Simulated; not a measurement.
Reaction (substitution at a C–C bond): `BCC(F)S` + NH₃ → `NC(F)S` + `BC`

Gas-phase electronic energies from the program, PBE0-D4/def2-TZVP geometries. CBS: MP2 limit from def2 TZ/QZ plus the TZ coupled-cluster correction, frozen cores. This one scheme is used for every species. One conformer a species, not always the lowest. Close contacts that the SMILES don't draw, and that count in the energies: S···B 2.15 Å in `BCC(F)S`.

`BCC(F)S`:

Z-matrix (Å, degrees):
```
B
S 1 2.147
C 1 1.621 2 84.5
H 1 1.198 2 108.0 3 -121.4
H 1 1.204 2 100.2 3 115.6
C 2 1.850 1 69.4 3 -22.6
H 2 1.346 1 93.9 3 70.4
H 3 1.094 1 111.7 2 -86.2
H 3 1.092 1 118.3 2 146.0
F 6 1.362 2 112.7 1 151.1
H 6 1.093 2 103.7 1 -91.5
```

NH₃:

Z-matrix (Å, degrees):
```
N
H 1 1.013
H 1 1.013 2 107.1
H 1 1.013 2 107.1 3 -114.5
```

`NC(F)S`:

Cartesian coordinates in Å:
```
N 0.082 1.114 -0.571
C -0.046 -0.254 -0.273
F -1.268 -0.721 -0.703
S 0.088 -0.568 1.522
H -0.357 1.723 0.106
H 1.031 1.396 -0.758
H 0.719 -0.822 -0.804
H -0.248 -1.868 1.481
```

`BC`:

Z-matrix (Å, degrees):
```
C
B 1 1.548
H 1 1.091 2 115.2
H 1 1.105 2 103.3 3 -114.8
H 1 1.091 2 115.2 3 130.4
H 2 1.199 1 120.9 3 -157.0
H 2 1.199 1 120.9 3 26.7
```

```tsv
species	HF/def2-TZVPP energy (Eh)
`BCC(F)S`	-600.93695
NH₃	-56.22104
`NC(F)S`	-591.70169
`BC`	-65.46777
```

Task: Work out ΔE.

Result: ΔE = (-591.70169) + (-65.46777) − (-600.93695) − (-56.22104) = -0.01147 Eh = -30.1 kJ/mol. CCSD(T)/CBS gives +26.7 kJ/mol.

Largest T1 diagnostic among the species: 0.012.

From PBE to PBE0 (25 % exact exchange), in def2-TZVPP and without D4, ΔE moves by −4.8 kJ/mol. In def2-TZVPP, CCSD(T) changes the Hartree–Fock value by +56.4 kJ/mol (the triples alone add +8.6 kJ/mol) and MP2 changes it by +64.1 kJ/mol.

Wall times of runs on species here (4 to 11 atoms): PBE0-D4/def2-TZVPP single point (4 runs), 0.46 to 2.9 s each on 2 to 4 threads; PBE0-D4/def2-TZVP relaxation (4 runs), 2.4 to 32 s each on 2 to 4 threads; CCSD(T)/def2-TZVPP single point (4 runs), 1.6 s to 2.6 min each on 2 to 4 threads; PBE0-D4/def2-TZVP vibrational analysis (3 runs), 7.5 to 85 s each on 2 threads. They ran on various AMD EPYC and Arm Neoverse processors (where recorded). Some hosts were shared, so the times are rough. The program was a development build.
